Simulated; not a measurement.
Values are calculated unless marked as measured or tabulated.
Species: In. Configuration: [Kr] 4d9.5 5s2 5p1 6p0.5 (fractional occupations, a model configuration). Code: a radial shooting solver on a logarithmic mesh with Libxc functionals. Model: scalar-relativistic Kohn-Sham, RPBE, spin-polarised, spherical densities, finite nucleus; open shells are filled with parallel spins first (spin-orbit coupling, left out, can overturn this in heavy ions); Fermi nuclear charge, rms radius 4.6156 fm.

Radial electron density D(r) = 4 pi r^2 rho(r):

r (bohr),D(r) (e/bohr),spin D(r)
0.003305,10.81,-0.0000529
0.00391,13.94,-0.0000661
0.004588,17.59,-0.0000796
0.005428,22.17,-0.0000932
0.006421,27.53,-0.000103
0.007595,33.58,-0.000102
0.008985,40.13,-0.0000812
0.01063,46.82,-0.0000213
0.01247,52.83,0.0000966
0.01475,58.14,0.000324
0.01745,61.73,0.000714
0.02065,63.08,0.00134
0.02442,62.08,0.00231
0.02889,59.28,0.00370
0.0339,56.20,0.00551
0.04011,54.39,0.00798
0.04744,55.84,0.0110
0.05612,61.35,0.0147
0.06639,69.66,0.0192
0.07791,77.12,0.0249
0.09216,80.45,0.0341
0.109,76.73,0.0491
0.129,67.44,0.0724
0.1526,58.14,0.104
0.1805,54.87,0.135
0.2118,58.65,0.152
0.2505,64.61,0.138
0.2963,64.27,0.0859
0.3506,53.66,0.0219
0.4147,37.23,-0.00182
0.4906,23.97,0.0639
0.5757,19.19,0.212
0.681,20.37,0.394
0.8056,21.88,0.511
0.9529,19.86,0.513
1.127,14.91,0.431
1.323,9.882,0.349
1.565,5.959,0.317
1.851,3.647,0.344
2.19,2.383,0.394
2.59,1.605,0.412
3.064,1.029,0.366
3.596,0.6065,0.273
4.254,0.3032,0.166
5.032,0.1340,0.0898
5.952,0.05983,0.0494
7.041,0.03755,0.0358
8.329,0.04498,0.0448
9.775,0.05785,0.0578
11.56,0.05957,0.0596
13.68,0.03880,0.0388
16.18,0.01994,0.0199
19.14,0.008292,0.00829
22.64,0.002331,0.00233
26.57,0.0004379,0.000438

D(r) has 5 maxima, at r = 0.0208, 0.0922, 0.271, 0.806, 10.9 bohr, and minima at 0.0411, 0.178, 0.594, 7.21 bohr, inside which lie 2.01, 11.16, 29.00, 48.53 electrons.

The calculation behind this took 0.45 s of wall time on one thread (processor not recorded).
